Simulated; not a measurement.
Problem. Species: the plutonium ion Pu4+. Configuration: [Hg] 5f5 6p5 (not the ground configuration). All-electron calculation, Dirac Kohn-Sham, LDA (Slater exchange, VWN5 correlation), spin-unpolarised, spherical densities, point nucleus; open shells fill j = l - 1/2 first. Program: a radial shooting solver on a logarithmic mesh with Libxc functionals.

Spin-orbit splittings of the eigenvalues, e(l+1/2) - e(l-1/2), with zeta = 2 splitting/(2l+1) and mean radii in bohr:

shell  occ.  splitting (eV)  zeta (eV)  <r> j=l-1/2  <r> j=l+1/2
2p        6            4261       2840      0.04413      0.05465
3p        6           987.2      658.2       0.1337       0.1526
3d       10           197.9      79.15       0.1314       0.1369
4p        6           260.5      173.7       0.3070       0.3443
4d       10           47.54      19.02       0.3400       0.3510
4f       14           12.62      3.607       0.3380       0.3434
5p        6           63.72      42.48       0.6633       0.7432
5d       10               ?          ?       0.8265       0.8545
5f        5           1.180     0.3371        1.247        1.275
6p        5           11.19      7.463        1.533        1.737
6d        0           1.124     0.4495        2.251        2.321
6f        0          0.1275    0.03644        3.980        4.021
7p        0           2.660      1.773        3.308        3.640

Estimate the 5d splitting.

Solution. 9.482 eV (zeta = 3.793 eV).

The calculation behind this took 0.27 s on one thread (processor not recorded).
